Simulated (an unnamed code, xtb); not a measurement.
Two isomers of C4H4F4Si

Structure I: `C=C=C(CF)[Si](F)(F)F`, a singlet. Structure II: `F[C@]1([Si](F)(F)F)[C@@H]2C[C@@H]21`, a singlet. Both are isolated molecules in the gas phase, relaxed with B3LYP-D3(BJ)/def2-SVP; each stands in its lowest conformer found.

Runs give these differences E(II) − E(I): GFN2-xTB +6.7 kcal/mol; HF/STO-3G +2.6 kcal/mol (at GFN2-xTB geometries); r2SCAN-D4/def2-SVP +9.8 kcal/mol (at GFN2-xTB geometries).

Task: Estimate E(II) − E(I) at the level CCSD(T)/def2-SVP + ΔMP2/def2-TZVPP.

Result: Calculated at CCSD(T)/def2-SVP + ΔMP2/def2-TZVPP: E(II) − E(I) = +15.7 kcal/mol, so structure I lies lower.

The same difference at several levels:

| level | geometry | E(II) − E(I) (kcal/mol) | departure from the last row (kcal/mol) | job, with rough time for the two |
| --- | --- | --- | --- | --- |
| GFN2-xTB | GFN2-xTB | +6.7 | −9.0 | optimisation |
| HF/STO-3G | GFN2-xTB | +2.6 | −13.1 | single point, 0.45 s |
| r2SCAN-D4/def2-SVP | GFN2-xTB | +9.8 | −5.9 | single point, 4.9 s |
| B3LYP-D3(BJ)/def2-SVP | B3LYP-D3(BJ)/def2-SVP | +16.2 | +0.5 | optimisation, 74 s |
| HF/def2-SVP | B3LYP-D3(BJ)/def2-SVP | +20.3 | +4.6 | part of the CCSD(T) run |
| MP2/def2-SVP | B3LYP-D3(BJ)/def2-SVP | +9.0 | −6.7 | part of the CCSD(T) run |
| CCSD(T)/def2-SVP | B3LYP-D3(BJ)/def2-SVP | +14.4 | −1.3 | single point |
| CCSD(T)/def2-SVP + ΔMP2/def2-TZVPP | B3LYP-D3(BJ)/def2-SVP | +15.7 |  | single point, 2.4 min |

As drawn, II has 4 C–C in place of 2 C=C. Structure I has no ring, II 2 3-membered rings.

None of the levels shown reverses the order. The largest departure from CCSD(T)/def2-SVP + ΔMP2/def2-TZVPP is that of HF/STO-3G, 13.1 kcal/mol. The last row adds to CCSD(T) the change of the MP2 difference between the two basis sets, here +1.3 kcal/mol.

With thermal terms from frequencies at re-optimised GFN2-xTB minima (ideal gas, soft modes damped towards free rotors, one conformer each, 298.15 K, 1 atm): the zero-point term adds +1.4 kcal/mol; ΔH is +16.2 and ΔG +18.3 kcal/mol.

The correlated steps freeze 13 core orbitals. Mirror images aren't counted in ΔG. Run with the unnamed code, xtb 6.7.1; the last row on 4 threads of Arm Neoverse V1 on a shared host.

Wall-clock times with 13 atoms in the input: unnamed code (10 runs), 0.22 to 62 s each. They ran on 4 threads of Arm Neoverse V1. The machines were shared, and the unnamed code was a development build.
